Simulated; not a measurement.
# Molecular dynamics of AlH5O2Si

input.yaml

```yaml
crystal:
  periodic: [false, false, false]
  atoms:
    - { symbol: Al, position_ang: [-0.116195, -0.084161, -0.131113] }
    - { symbol: O, position_ang: [-0.781633, -0.245547, 1.43576] }
    - { symbol: Si, position_ang: [-1.382562, -0.409563, 2.973803] }
    - { symbol: H, position_ang: [-2.690029, -1.159099, 2.948897] }
    - { symbol: H, position_ang: [-0.414376, -1.172697, 3.839245] }
    - { symbol: H, position_ang: [-1.617882, 0.94471, 3.589602] }
    - { symbol: H, position_ang: [1.383592, 0.35414, -0.351137] }
    - { symbol: O, position_ang: [-1.047589, -0.390692, -1.533763] }
    - { symbol: H, position_ang: [-1.978028, -0.664492, -1.529794] }
basis:
  gaussian: { orbitals: def2-SVP }
hamiltonian:
  xc: pbe
  dispersion: d4
md:
  timestep: 0.5
  n_steps: 100
  ensemble: nve
  temperature: 700.0
  initial_velocities: maxwell_boltzmann
  seed: 590025
```

Launched with:

```bash
$ dft run input.yaml --threads 1 --pin off --max-ram 2048MiB --backend cpu --events-out ev --progress --plain --runs-dir out
```

It starts from a relaxed structure.

Output, in part (step lines, the closing report, with atoms numbered from 0):

```
md step     0: t =     0.00 fs  T =   700.0 K  F+E_penalty+E_count = -18633.50971371 eV  E_kin = 0.633374 eV  conserved = -18632.87633972 eV  (25 SCF iters)
[... lines left out ...]
Total energy: -18633.22944057 eV, -684.7585518846 hartree
Atom 0 at    -0.122426    -0.106726    -0.130228 Å, force     0.470458    -0.678584     0.431397 eV/Å
Atom 1 at    -0.779248    -0.113923     1.439726 Å, force    -0.079509     0.545219     0.406414 eV/Å
Atom 2 at    -1.374002    -0.432160     2.961015 Å, force     0.785539     0.261166    -0.251698 eV/Å
Atom 3 at    -2.393591    -1.409643     2.749816 Å, force    -1.115497    -1.213046    -0.018277 eV/Å
Atom 4 at    -0.318147    -0.991653     3.868071 Å, force     0.130479     0.047577     0.029158 eV/Å
Atom 5 at    -2.062636     0.679760     3.660338 Å, force     0.054848     0.571234     0.027141 eV/Å
Atom 6 at     1.420078    -0.359985    -0.277531 Å, force     0.212894     0.319589    -0.096378 eV/Å
Atom 7 at    -1.049845    -0.382679    -1.519333 Å, force    -2.160282    -0.337502    -0.375354 eV/Å
Atom 8 at    -2.036195    -0.598628    -1.463245 Å, force     1.701068     0.484349    -0.152403 eV/Å
Dipole moment:    -0.256632     0.111214     0.046027 e Å
```

The steps, from the saved trajectory:

```tsv
time (fs)	T (K)	potential energy less start (eV)	conserved less start (meV/atom)
0	700	0.000	0.00
1.5	616	0.077	0.16
3	529	0.156	0.18
4.5	482	0.198	0.11
6	391	0.281	0.17
7.5	308	0.356	0.14
9	208	0.446	0.11
10.5	91	0.554	0.28
12	116	0.530	0.16
13.5	181	0.471	0.14
15	231	0.426	0.18
16.5	305	0.358	0.11
18	333	0.333	0.14
19.5	374	0.297	0.25
21	513	0.170	0.04
22.5	541	0.145	0.09
24	481	0.200	0.18
25.5	445	0.232	0.13
27	391	0.281	0.17
28.5	375	0.296	0.21
30	421	0.253	0.04
31.5	356	0.312	0.11
33	245	0.413	0.20
34.5	203	0.451	0.18
36	218	0.438	0.19
37.5	304	0.360	0.13
39	375	0.294	0.04
40.5	338	0.330	0.19
42	340	0.328	0.22
43.5	418	0.256	0.11
45	472	0.208	0.18
46.5	547	0.139	0.10
48	554	0.132	0.03
49.5	429	0.247	0.21
```

All steps were run. The conserved energy stayed within 0.29 meV per atom of its start (net change 0.24 meV per atom), so the integration is sound. A run of 0.05 ps of so small a system gives no equilibrium averages.

The same pairs are bonded in the first frame and the last. Pairs count as bonded within 1.25 times the sum of covalent radii (0.12 Å more for H–H).

Last frame:

```xyz
9
Properties=species:S:1:pos:R:3
Al -0.122 -0.107 -0.130
O -0.779 -0.114 1.440
Si -1.374 -0.432 2.961
H -2.394 -1.410 2.750
H -0.318 -0.992 3.868
H -2.063 0.680 3.660
H 1.420 -0.360 -0.278
O -1.050 -0.383 -1.519
H -2.036 -0.599 -1.463
```

The run took 3.8 min on 1 thread of Arm Neoverse V2, on a shared host, peak memory 0.12 GiB.
